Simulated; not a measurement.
Reactions of `C=C(O)OC=S`.

Computed with an electronic-structure code on PBE0-D4/def2-TZVP structures; ΔE is electronic, products minus reactants. CCSD(T)/CBS adds triple-zeta CCSD(T) − MP2 to the extrapolated MP2 energy (def2 sets, frozen cores). This one scheme is used for every species. Functionals use def2-TZVPP. B3LYP here is the variant with VWN-RPA as its local correlation; programs differ in this. Each species was taken in one conformer, which may not be the lowest.

| reaction | MP2/CBS(def2) (eV) | HF/CBS(def2) (eV) | PBE0-D4 (eV) | B3LYP-D4 (eV) | CCSD(T)/CBS(def2) (eV) |
| --- | --- | --- | --- | --- | --- |
| `C=C(O)OC=S` + `C#N` → `C=C(O)C#N` + `OC=S` | -0.44 | -0.34 | -0.44 | -0.42 | -0.41 |
| `C=C(O)OC=S` + `CCN` → `CCNC=S` + `C=C(O)O` | -0.89 | -0.91 | -0.90 | -0.85 | -0.83 |
| `C=C(O)OC=S` + `CC#CO` → `CC#COC=S` + `C=C(O)O` | -0.08 | -0.06 | -0.04 | -0.05 | -0.06 |
| `C=C(O)OC=S` + BH₃ → `BC(=C)O` + `OC=S` | -0.92 | -0.74 | -0.89 | -0.87 | -0.92 |

Largest T1 diagnostic: 0.018, for `OC=S`.

Wall times of runs on species here: PBE0-D4/def2-TZVP vibrational analysis (8 runs), 3.5 s to 6.5 min each. They ran on 2 to 4 threads of various Arm Neoverse and Intel Xeon processors (where recorded). Some shared hosts; development build.
